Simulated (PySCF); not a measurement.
Choosing a molecule for a target property.

Species are written as SMILES; each is one conformer at its optimised geometry, gas phase, non-relativistic unless stated. Electronic properties by PySCF.

Dipoles, sizes and rotational constants follow the conformer. The torsions of the flexible species, by atom-mapped SMILES:
- `[CH3:1][S:2][c:3]1[n:4][n:5][c:6]([C:7]#[N:8])[n:9]1[CH3:10]`: C1–S2–C3–N4 0°
- `[CH:1]#[C:2][Si@@H:3]([CH2:4][CH3:5])[S:6][SiH2:7][NH2:8]`: C2–Si3–C4–C5 -60°, C2–Si3–S6–Si7 59°, Si3–S6–Si7–N8 62°, H–N8–Si7–S6 -177°, H–N8–Si7–S6 44°
- `[CH2:1]=[C:2]([F:3])[CH2:4][NH:5][C:6]([CH3:7])=[O:8]`: C1–C2–C4–N5 101°, C2–C4–N5–C6 -104°, C4–N5–C6–C7 176°

(1) Wanted: HOMO–LUMO gap between 5.7 eV and 6.3 eV (PBE0/pcSseg-1) and dipole moment above 2.5 D (PBE0/pcSseg-1), at GFN2-xTB geometries. Which candidate meets both?
A. `N#CC1=NC=NC(Cl)=N1`
B. `C=C(F)CNC(C)=O`
C. `CSc1nnc(C#N)n1C`
D. `Fc1ccccc1F`
E. `[SiH2](S[Si@H](CC)C#C)N`

## Answers

(1) A. Computed values:
| species | HOMO–LUMO gap | dipole moment |
| --- | --- | --- |
| CSc1nnc(C#N)n1C | 5.64 eV | 5.96 D |
| N#CC1=NC=NC(Cl)=N1 | 5.85 eV | 3.11 D |
| Fc1ccccc1F | 6.75 eV | 2.59 D |
| [SiH2](S[Si@H](CC)C#C)N | 7.05 eV | 1.78 D |
| C=C(F)CNC(C)=O | 7.55 eV | 2.33 D |

Time and hardware: 5 timed runs behind this (PBE0/pcSseg-1 NMR shielding; inputs of 10 to 19 atoms) took 19 s to 1.8 min of wall time each (median 24 s), on one thread of Arm Neoverse N1 (where recorded). Some hosts were shared with other jobs.
